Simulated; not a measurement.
The numbers below are computed, except where a source is named.
Ce IV, configuration [Xe] 4f1.

Code: a radial shooting solver on a logarithmic mesh with Libxc functionals. Model: Dirac Kohn-Sham, PBEsol, spin-unpolarised, spherical densities, finite nucleus; open shells fill j = l - 1/2 first; Fermi nuclear charge, rms radius 4.8771 fm.

Energy parts (hartree):
total: -8860.0750
kinetic: 9504.1452
electron-nucleus: -21536.3493
Hartree: 3378.1624
exchange-correlation: -206.0333

Orbitals (lengths in bohr, moments of r in powers of bohr; r(max) is where P^2 peaks):
| orbital | occ. | eigenvalue (hartree) | r(max) | <1/r> | <r> | <r^4> | small-component weight |
|---|---|---|---|---|---|---|---|
| 1s1/2 | 2 | -1478.666 | 0.01574 | 63.32 | 0.02458 | 1.778e-06 | 4.61e-02 |
| 2s1/2 | 2 | -237.4044 | 0.08925 | 14.93 | 0.1048 | 0.0002926 | 1.00e-02 |
| 2p1/2 | 2 | -224.2319 | 0.06799 | 14.91 | 0.08796 | 0.0001840 | 1.00e-02 |
| 2p3/2 | 4 | -207.8315 | 0.07325 | 13.51 | 0.09417 | 0.0002294 | 9.44e-03 |
| 3s1/2 | 2 | -51.79213 | 0.2550 | 5.386 | 0.2784 | 0.01194 | 3.06e-03 |
| 3p1/2 | 2 | -46.20915 | 0.2416 | 5.300 | 0.2682 | 0.01111 | 3.00e-03 |
| 3p3/2 | 4 | -42.98669 | 0.2531 | 4.950 | 0.2803 | 0.01312 | 2.84e-03 |
| 3d3/2 | 4 | -33.21226 | 0.2033 | 4.816 | 0.2514 | 0.01005 | 2.72e-03 |
| 3d5/2 | 6 | -32.51994 | 0.2065 | 4.727 | 0.2552 | 0.01058 | 2.67e-03 |
| 4s1/2 | 2 | -11.16035 | 0.5934 | 2.234 | 0.6374 | 0.3061 | 9.47e-04 |
| 4p1/2 | 2 | -9.08667 | 0.6027 | 2.130 | 0.6562 | 0.3591 | 8.80e-04 |
| 4p3/2 | 4 | -8.39267 | 0.6272 | 2.015 | 0.6835 | 0.4223 | 8.26e-04 |
| 4d3/2 | 4 | -4.98618 | 0.6480 | 1.797 | 0.7388 | 0.6523 | 6.81e-04 |
| 4d5/2 | 6 | -4.86459 | 0.6560 | 1.769 | 0.7485 | 0.6871 | 6.67e-04 |
| 5s1/2 | 2 | -2.33850 | 1.368 | 0.8855 | 1.502 | 9.270 | 2.15e-04 |
| 5p1/2 | 2 | -1.76156 | 1.490 | 0.7902 | 1.665 | 14.49 | 1.76e-04 |
| 5p3/2 | 4 | -1.65476 | 1.554 | 0.7519 | 1.737 | 17.10 | 1.63e-04 |
| 4f5/2 | 1 | -1.06013 | 0.7048 | 1.237 | 1.055 | 4.968 | 3.52e-04 |
| 4f7/2 | 0 | -1.04753 | 0.7095 | 1.227 | 1.064 | 5.152 | 3.47e-04 |
| 5d3/2 | 0 | -0.87427 | 1.984 | 0.5541 | 2.316 | 58.76 | 9.26e-05 |
| 5d5/2 | 0 | -0.86245 | 2.009 | 0.5468 | 2.344 | 61.53 | 9.07e-05 |
| 6s1/2 | 0 | -0.75341 | 3.165 | 0.3826 | 3.376 | 224.1 | 5.30e-05 |

The highest occupied level is 4f5/2 at -28.848 eV. The density falls to 0.001 e/bohr^3 at r = 3.46 bohr.

Run on one thread of a shared host, so times are rough (Arm Neoverse N1): 0.19 s of CPU time, 0.2 s wall, 14 iterations on 2259 mesh points.
